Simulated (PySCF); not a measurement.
## Computed properties of C5H6O2, SMILES C(C#C)C1OCO1

C5H6O2, SMILES C#CCC1OCO1. Geometry optimised at PBE0-D3(BJ)/def2-SVP. The structure was generated by enumeration, and PubChem lists no compound with its InChIKey, so it may never have been made. One conformer was computed; it need not be the lowest. All values are computed for the isolated molecule unless a solvent is named; none is compared with measurement here.

**Structure.** The optimised structure has Cs symmetry. All 33 harmonic modes at PBE0-D3(BJ)/def2-SVP (PySCF) are real, so it is a minimum. With heavy atoms numbered as in [CH:1]#[C:2][CH2:3][CH:4]1[O:5][CH2:6][O:7]1, the shortest bond between them is C1–C2 at 1.210 Å and the longest C3–C4 at 1.519 Å.

**Vibrations.** The strongest infrared lines (harmonic, unscaled, degenerate partners summed) lie at 1150 cm⁻¹ (237 km/mol, C 49 %, O 41 %, H 11 %), 3002 cm⁻¹ (133 km/mol, H 93 %), 1031 cm⁻¹ (74 km/mol, H 37 %, O 33 %, C 31 %). The softest mode is at 100 cm⁻¹ and the zero-point energy is 63.8 kcal/mol.

**Electronic structure.** r2SCAN/def2-TZVP (PySCF) places the frontier levels at -6.06 and 0.10 eV, a gap of 6.16 eV, and gives a dipole moment of 0.45 D and a mean polarisability of 61.7 bohr³. PBE/def2-TZVP (PySCF) at the same geometry gives -5.77 and -0.25 eV, so its gap is 0.64 eV narrower. An orbital gap is neither the optical nor the fundamental gap.

**Excitations.** TDA-B3LYP/def2-SVPD (PySCF) has S1 at 6.42 eV (193 nm, f = 0.042, weak); the most intense of the 10 singlets computed lies at 6.42 eV (f = 0.04). T1 (TDA) is at 5.33 eV, 1.09 eV under S1. TDA-PBE/def2-SVPD (PySCF) puts S1 at 5.55 eV. No vertical singlet excitation falls in the visible range (under 3.1 eV).

**NMR.** GIAO shifts at B3LYP/pcSseg-1 (PySCF) (non-relativistic, atoms alike by connectivity averaged): ¹³C from 32.9 to 119.1 ppm against TMS; ¹H from 2.1 to 6.6 ppm against TMS.
